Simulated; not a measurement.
Bk X, 88 electrons, occupied as [Hg] 5f6 6p2. Method: scalar-relativistic Kohn-Sham, SCAN, spin-polarised, spherical densities, finite nucleus; open shells are filled with parallel spins first (spin-orbit coupling, left out, can overturn this in heavy ions); meta-GGA in the generalised Kohn-Sham scheme; Fermi nuclear charge, rms radius 5.82 fm (estimated from 0.836 A^(1/3) + 0.57 fm); computed with a radial shooting solver on a logarithmic mesh with Libxc functionals.

Unscreened Slater integrals over Kohn-Sham orbitals (cm^-1). They are taken over the spin-up orbitals.

integral    value
F0(5f,5f)  195960
F2(5f,5f)  100810
F4(5f,5f)   67029
F6(5f,5f)   49658
F0(5f,6p)  155550
F2(5f,6p)   69893
G2(5f,6p)   40282
G4(5f,6p)   31444
F0(5f,6s)  172360
G3(5f,6s)   51329
F0(5f,5d)  218920
F2(5f,5d)  109080
F4(5f,5d)   71864
G1(5f,5d)  132610
G3(5f,5d)   82829
G5(5f,5d)   59466
F0(6p,6p)  137630
F2(6p,6p)   76757
F0(6p,6s)  146670
G1(6p,6s)   93915
F0(6p,5d)  164450
F2(6p,5d)   59306
G1(6p,5d)   17284
G3(6p,5d)   17005
F0(6s,6s)  159120
F0(6s,5d)  185200
G2(6s,5d)   32230
F0(5d,5d)  253690
F2(5d,5d)  134790
F4(5d,5d)   92221

Derived for the open shells (J is the average intra-shell exchange parameter used in DFT+U). 5f: F4/F2 = 0.665, F6/F2 = 0.493, J = (286 F2 + 195 F4 + 250 F6)/6435 = 8441 cm^-1. 6p: J = F2/5 = 15350 cm^-1.

The calculation behind this took 0.31 s on one thread (processor not recorded).
